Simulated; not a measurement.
Task: The mean radii <r> (bohr) of the occupied orbitals of an atom or ion are listed with their occupations. All-electron calculation, scalar-relativistic Kohn-Sham, BLYP, spin-polarised, spherical densities, finite nucleus; Fermi nuclear charge, rms radius of each element as measured or else 0.836 A^(1/3) + 0.57 fm. Program: a radial shooting solver on a logarithmic mesh with Libxc functionals.

| orbital | occ. | <r> |
|---|---|---|
| 1s up | 1 | 0.01240 |
| 1s down | 1 | 0.01240 |
| 2s up | 1 | 0.05196 |
| 2s down | 1 | 0.05196 |
| 2p up | 3 | 0.04931 |
| 2p down | 3 | 0.04931 |
| 3s up | 1 | 0.1330 |
| 3s down | 1 | 0.1329 |
| 3p up | 3 | 0.1380 |
| 3p down | 3 | 0.1379 |
| 3d up | 5 | 0.1255 |
| 3d down | 5 | 0.1255 |
| 4s up | 1 | 0.2677 |
| 4s down | 1 | 0.2677 |
| 4p up | 3 | 0.2831 |
| 4p down | 3 | 0.2832 |
| 4d up | 4 | 0.2812 |

Name the element and its charge. Open shells, if any, are filled with parallel spins first.

Result: Z = 98, californium, charge +58: Cf58+ in [Kr] 4d4. The 1s radius gives Z: for a bare nucleus <r> = (2 gamma + 1)/(2Z) with gamma = sqrt(1 - (Z/c)^2), 0.01223 bohr for Z = 98, and screening makes it slightly larger (0.01240 here). The occupations add up to 40, and the charge is Z minus that.

Cost: the calculation behind this took 0.19 s (wall time) on one thread (processor not recorded).
